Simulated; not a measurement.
Reaction (redistribution): `CCBNC` + `[Cl][Zn][Br]` → `CNBBr` + `C[CH2][Zn][Cl]`

Program: an electronic-structure code. Geometries: PBE0-D4/def2-TZVP. ΔE: electronic, gas phase. CCSD(T)/CBS is the MP2 limit (def2-TZVPP, def2-QZVPP) plus CCSD(T) − MP2 in def2-TZVPP, frozen cores. For Br outer-core shells are correlated without core-valence functions, which leaves a few kJ/mol of doubt a bond. Scalar relativity is left out up to krypton. Each species was taken in one conformer, which may not be the lowest.

```tsv
species	MP2/CBS(def2) energy (Eh)
`CCBNC`	-199.63019
`[Cl][Zn][Br]`	-4811.58819
`CNBBr`	-2693.89137
`C[CH2][Zn][Cl]`	-2317.29967
```

Work out ΔE.

ΔE = (-2693.89137) + (-2317.29967) − (-199.63019) − (-4811.58819) = 0.02734 Eh = +17.2 kcal/mol. CCSD(T)/CBS gives +19.0 kcal/mol.

Largest T1 diagnostic among the species: 0.013.

From PBE to PBE0 (25 % exact exchange), in def2-TZVPP and without D4, ΔE moves by +3.1 kcal/mol. In def2-TZVPP, CCSD(T) changes the Hartree–Fock value by −9.2 kcal/mol (the triples alone add −1.3 kcal/mol) and MP2 by −11.0 kcal/mol.

Wall times of runs on species here (3 to 15 atoms): PBE0-D4/def2-TZVPP single point (4 runs), 1.6 to 3.1 s each; CCSD(T)/def2-TZVPP single point (2 runs), 94 s to 14 min each. They ran on 4 threads of Arm Neoverse V1 or Arm Neoverse V2. The hosts were shared, and the program was a development build.
